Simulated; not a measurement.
Reactions of H4OSSi, SMILES `O[SiH2]S`.

Isolated molecules relaxed with PBE0-D4/def2-TZVP; ΔE leaves out vibrations. CCSD(T)/CBS is the MP2 limit (def2-TZVPP, def2-QZVPP) plus CCSD(T) − MP2 in def2-TZVPP, frozen cores. This one scheme is used for every species, atoms too. DFT in def2-TZVPP. B3LYP here is the variant with VWN-RPA as its local correlation; programs differ in this. No spin–orbit coupling; open shells (•) take unrestricted orbitals. Spin–orbit coupling would lower the free atoms: a little for O, S, Si. Each species was taken in one conformer, which may not be the lowest.

```csv
reaction,MP2/CBS(def2) (kJ/mol),B3LYP-D4 (kJ/mol),ωB97X-V (kJ/mol),r2SCAN-D4 (kJ/mol),CCSD(T)/CBS(def2) (kJ/mol)
`O[SiH2]S` → `[OH]`• + `[SiH2]S`•,581,519,538,517,548
`O[SiH2]S` → 4 H• + O• + S• + Si•,2332,2278,2305,2293,2304
`O[SiH2]S` + CH₃SH → `CS[SiH2]S` + H₂O,25,34,36,32,30
`O[SiH2]S` → H• + `O[SiH2][S]`•,398,385,391,382,398
`O[SiH2]S` + `O=C1C[SiH]1[SiH3]` → `O=C1C[SiH]1[SiH2]O` + `[SiH3]S`,24,23,23,25,24
`O[SiH2]S` + H• → `O[SiH2][S]`• + H₂,-42,-77,-60,-68,-63
`O[SiH2]S` → `O[SiH]` + H₂S,274,245,261,271,253
```

Largest T1 diagnostic: 0.017, for `O=C1C[SiH]1[SiH3]`.

Wall-clock times of runs on species here (2 to 12 atoms): PBE0-D4/def2-TZVPP single point (13 runs), 0.05 to 8 s each; MP2/def2-QZVPP single point (7 runs), 3.4 to 29 s each. They ran on 2 to 4 threads of various AMD EPYC, Arm Neoverse and Intel Xeon processors (where recorded). Some hosts were shared, and the program was a development build.
